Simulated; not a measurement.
The same path of C3H6GeO (11 atoms, charge 0, multiplicity 1) was run twice with different band settings. Lost on the way: Ge4–H8. Made: O3–H8.

All numbers below come from RKS B3LYP-D4/def2-SVP.

Relaxed end points:

```xyz
11
Properties=species:S:1:pos:R:3
C -0.065 1.741 2.123
C 0.313 0.659 1.722
O 0.722 -0.492 1.298
Ge -0.098 -1.270 -0.165
C 0.084 -0.008 -1.637
H -0.386 2.691 2.498
H 0.702 -2.572 -0.323
H -1.560 -1.518 0.255
H -0.345 0.959 -1.338
H 1.146 0.131 -1.885
H -0.448 -0.379 -2.527
```

```xyz
11
Properties=species:S:1:pos:R:3
C -0.225 1.588 2.856
C 0.068 0.830 1.963
O 0.358 0.052 0.944
Ge -1.180 -0.923 -0.706
C 0.059 -0.306 -2.175
H -0.484 2.255 3.655
H -0.239 -2.179 -0.296
H 0.854 -0.739 1.216
H -0.234 0.681 -2.563
H 1.117 -0.279 -1.872
H -0.029 -1.036 -3.002
```

Common settings: movable images 9; climbing image yes; spring 5.0 eV/Å²; optimiser quadratic models (default); start path through a guess of the saddle point; end points relaxed.

| run | force threshold | iteration limit |
| --- | --- | --- |
| 1 | 0.05 eV/Å | 51 |
| 2 | 0.5 eV/Å | 52 |

**Question.** What does each run give, and how far can it be trusted?

**Answer.** Run 1: converged after 25 iterations, highest image 2.477 eV above the first end. Neighbouring images differ by up to 1.4 eV, so the band resolves the path poorly. A vibrational analysis at the climbing image gives 2 clearly imaginary modes (1291i, 62i cm⁻¹): a point of higher order, so a lower path passes nearby.
Run 2: converged after 15 iterations, highest image 2.553 eV above the first end. The threshold of 0.5 eV/Å is loose, so the images may lie well off the minimum-energy path. Neighbouring images differ by up to 1.2 eV, so the band resolves the path poorly. The order of the stationary point at the top wasn't checked.
The orbitals stay closed-shell, which can raise the energy where a bond breaks towards radicals; this wasn't checked here.

Wall time of the runs: B3LYP-D4/def2-SVP relaxation (2 runs, 11 atoms), 26 s to 1.9 min each; B3LYP-D4/def2-SVP vibrational analysis, 2.8 min; B3LYP-D4/def2-SVP path search (2 runs, 11 atoms), 8.3 to 14 min each. They ran on 2 threads of Arm Neoverse V1. Launch command: `dft run input.yaml --threads 2 --pin off --max-ram 3072MiB --backend cpu --events-out ev --progress --plain --runs-dir out`. The times give a sense of scale, and aren't a controlled comparison. The hosts were shared, so the times are rough. The program was a development build.
